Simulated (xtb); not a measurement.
xtb input (GFN1-xTB):

```bash
xtb mol.xyz --gfn 1 --sp --chrg 0 --uhf 0
```
mol.xyz:
```
2

Cs    -0.00000000    -0.00000000    -1.65715595
I      0.00000000     0.00000000     1.71969014
```

End of the output:

```
         :::::::::::::::::::::::::::::::::::::::::::::::::::::
         ::                     SUMMARY                     ::
         :::::::::::::::::::::::::::::::::::::::::::::::::::::
         :: total energy              -4.248733476040 Eh    ::
         :: gradient norm              0.001973535771 Eh/a0 ::
         :: HOMO-LUMO gap              1.304999024359 eV    ::
         ::.................................................::
         :: SCC energy                -4.251920500955 Eh    ::
         :: -> electrostatic           0.031712697510 Eh    ::
         :: repulsion energy           0.003454694065 Eh    ::
         :: dispersion energy         -0.000267669151 Eh    ::
         :: halogen bond corr.         0.000000000000 Eh    ::
         :: add. restraining           0.000000000000 Eh    ::
         :: total charge               0.000000000001 e     ::
Note: The following floating-point exceptions are signalling: IEEE_DENORMAL
normal termination of xtb
         :::::::::::::::::::::::::::::::::::::::::::::::::::::

           -------------------------------------------------
          |                Property Printout                |
           -------------------------------------------------

    * Orbital Energies and Occupations

         #    Occupation            Energy/Eh            Energy/eV
      -------------------------------------------------------------
         1        2.0000           -0.7554596             -20.5571
         2        2.0000           -0.3106461              -8.4531
         3        2.0000           -0.3106461              -8.4531
         4        2.0000           -0.3066059              -8.3432 (HOMO)
         5                         -0.2586481              -7.0382 (LUMO)
         6                         -0.1463812              -3.9832
         7                         -0.1463812              -3.9832
         8                         -0.0331432              -0.9019
         9                          0.0408254               1.1109
        10                          0.0408254               1.1109
        11                          0.0438802               1.1940
        12                          0.0465033               1.2654
        13                          0.0465033               1.2654
      -------------------------------------------------------------
                  HL-Gap            0.0479578 Eh            1.3050 eV
             Fermi-level           -0.2826137 Eh           -7.6903 eV

  Mulliken/CM5 charges         n(s)   n(p)   n(d)
     1Cs    0.38007  0.45005   0.115  0.505  0.000
     2I    -0.38007 -0.45005   1.945  5.436 -0.001

Wiberg/Mayer (AO) data.
largest (>0.10) Wiberg bond orders for each atom

 ---------------------------------------------------------------------------
     #   Z sym  total        # sym  WBO       # sym  WBO       # sym  WBO
 ---------------------------------------------------------------------------
     1  55 Cs   1.122 --     2 I    1.122
     2  53 I    1.122 --     1 Cs   1.122
 ---------------------------------------------------------------------------

Topologies differ in total number of bonds
Writing topology from bond orders to xtbtopo.mol

 dipole moment from electron density (au)
     X       Y       Z
  -0.0000   0.0000  -3.6505  total (Debye):    9.279

           -------------------------------------------------
          | TOTAL ENERGY               -4.248733476040 Eh   |
          | GRADIENT NORM               0.001973535771 Eh/α |
          | HOMO-LUMO GAP               1.304999024359 eV   |
           -------------------------------------------------

------------------------------------------------------------------------
------------------------------------------------------------------------
 total:
 SCF:
```
